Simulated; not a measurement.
Mg(CN)2 (MgC₂N₂). Charge 0, multiplicity 3. Geometry PBE0-D4/def2-SVP, that of the neutral singlet; atoms count from 1.

| atom | x (Å) | y (Å) | z (Å) |
| --- | --- | --- | --- |
| Mg1 | -0.002 | -0.005 | -0.004 |
| C2 | -0.764 | -1.002 | 1.595 |
| N3 | -1.195 | -1.571 | 2.514 |
| C4 | 0.762 | 0.998 | -1.598 |
| N5 | 1.198 | 1.579 | -2.507 |

At PBE0-D4/def2-TZVP a singlet of charge 0 lies 5.62 eV below the triplet at the same geometry.

(1) Estimate the Mulliken populations from the PBE0/def2-TZVP orbitals of the program.

(2) Where does the spin sit?

(3) And the Mayer bond orders between heavy atoms (over 0.3)?

Results:

(1) 
```tsv
atom	charge (e)	spin (α − β)
Mg1	0.59	0.29
C2	-0.33	0.00
N3	-0.07	0.01
C4	-0.20	0.78
N5	0.02	0.91
```
Mulliken values depend strongly on the basis.

(2) Summed by element: Mg 0.29, C 0.78, N 0.93, of 2 unpaired in all. Largest on single atoms: N5 0.91, C4 0.78, Mg1 0.29.

(3) Mg1–C2 0.76 (2.03 Å); Mg1–C4 0.97 (2.03 Å); C2–N3 2.98 (1.16 Å); C4–N5 2.02 (1.16 Å).
